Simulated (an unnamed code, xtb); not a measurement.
## A geometry optimisation of CH3ClCuSn+ with r2SCAN-D4/def2-SVP

The starting geometry of this gas-phase singlet has its atoms placed at random.

```json
{"atom": "C", "x (Å)": "0.2077", "y (Å)": "2.2810", "z (Å)": "-0.1316"}
{"atom": "Cl", "x (Å)": "1.5030", "y (Å)": "1.0766", "z (Å)": "-1.3277"}
{"atom": "Cu", "x (Å)": "-1.2657", "y (Å)": "-0.6500", "z (Å)": "0.6659"}
{"atom": "Sn", "x (Å)": "-1.7200", "y (Å)": "0.6401", "z (Å)": "-1.3232"}
{"atom": "H", "x (Å)": "-0.4496", "y (Å)": "-0.3606", "z (Å)": "-0.7473"}
{"atom": "H", "x (Å)": "-0.9602", "y (Å)": "-1.7396", "z (Å)": "-0.5563"}
{"atom": "H", "x (Å)": "0.6628", "y (Å)": "-1.4583", "z (Å)": "0.7954"}
```

Guess where an optimisation with r2SCAN-D4/def2-SVP ends from this start.

It ends as a structure with Cl2 bridging C1 and Sn4, H6 bridging H7 and Cu3, H7 bridging Cu3 and H6, given below by its coordinates. Distances that change by over a tenth: Cu3–Sn4 (2.41 → 3.51 Å), H6–H7 (2.13 → 0.80 Å). Contacts that open: Cu3–H5 (1.66 → 2.56 Å), Sn4–H5 (1.72 → 2.86 Å). Contacts that close: C1–Cl2 (2.14 → 1.96 Å), C1–Cu3 (3.38 → 1.88 Å), C1–Sn4 (2.80 → 2.15 Å), C1–H5 (2.79 → 1.11 Å), Cl2–Sn4 (3.25 → 2.60 Å), Cu3–H7 (2.10 → 1.70 Å).

The energy falls by 10.66 eV over 33 steps:

```
step  E − E(last) (eV)
   1            10.662
   5             5.467
   8             3.782
  12             2.314
  15             1.686
  19             0.384
  22             0.050
  26             0.004
  29             0.002
  33             0.000
```

Final geometry (Å):

```xyz
7

C    -0.5765    0.4414   -1.2002
Cl    0.9336    1.6789   -1.3209
Cu   -0.2303   -0.8284    0.1482
Sn   -1.5115    2.3247   -0.7287
H    -0.6847    0.0331   -2.2216
H     0.2610   -2.1423    1.1051
H    -0.2139   -1.7183    1.5935
```

From the same start GFN2-xTB ends elsewhere, in pieces: CHClCuSn + H2.

From so rough a start the end depends on the optimiser's path, so another program may land elsewhere. No frequencies were run, so the end isn't proven a minimum. Atoms past krypton carry core potentials, without spin–orbit terms. Run with the unnamed code, 2.7 min on 2 threads of Intel(R) Xeon(R) Platinum 8259CL CPU @ 2.50GHz (Skylake/Cascade Lake), on a shared host.
